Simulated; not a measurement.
Ideal-gas functions of `BOC(F)Br` at 500 K and 1 bar, from a frequency run at PBE0-D4/def2-TZVP.

Molar mass 140.75 g/mol, point group C1 (symmetry number 1), electronic degeneracy 1, moments of inertia 90.509, 247.889, 321.28 u Å². Harmonic wavenumbers (cm⁻¹, unscaled): 58, 275, 308, 331, 409, 577, 742, 978, 1044, 1093, 1150, 1225, 1291, 1357, 1377, 2580, 2704, 3114.

Use S(trans) = R[1.5 ln M + 2.5 ln T − 1.1517]; rotational temperatures θ = 24.2544 K / I; S(rot) = R[ln(√π/σ · √(T³/θAθBθC)) + 1.5]; for each mode x = 1.438777 ν̃/T, S = R[x/(eˣ − 1) − ln(1 − e⁻ˣ)] and H = RT x/(eˣ − 1); 1 cm⁻¹ = 0.0119627 kJ/mol; R = 8.31446 J/(mol·K).

By hand: the entropy, in J/(mol·K).

Translation 181.3. Rotation: θ = 0.268, 0.0978, 0.0755 K, giving 120.6. Vibration, mode by mode: 23.21, 10.47, 9.59, 9.03, 7.42, 4.99, 3.43, 2.01, 1.73, 1.54, 1.35, 1.14, 0.98, 0.84, 0.80, 0.04, 0.03, 0.01, in all 78.6. Electronic 0.0. Sum 380.5 J/(mol·K).

By hand: H − E and G − E in kJ/mol, counted from the electronic energy.

Zero-point energy ½ × 20613 × 0.0119627 = 123.3; thermal vibration 20.6; translation, rotation and pV give 4 RT = 16.6. H − E = 160.5 kJ/mol, and G − E = 160.5 − 500 × 380.5/1000 = -29.8 kJ/mol.

Vibration gives 21 % of the entropy, 23.2 J/(mol·K) of it from the mode under 150 cm⁻¹: soft modes count most, and the harmonic formula is weakest for them. The sum counts one conformer and one mirror image; others add a mixing term.

Wall-clock times of runs on this molecule (8 atoms): PBE0-D4/def2-TZVP relaxation, 29 s; PBE0-D4/def2-TZVP vibrational analysis, 87 s. They ran on 4 threads of Arm Neoverse V2. The hosts were shared with other jobs. The program was a development build.
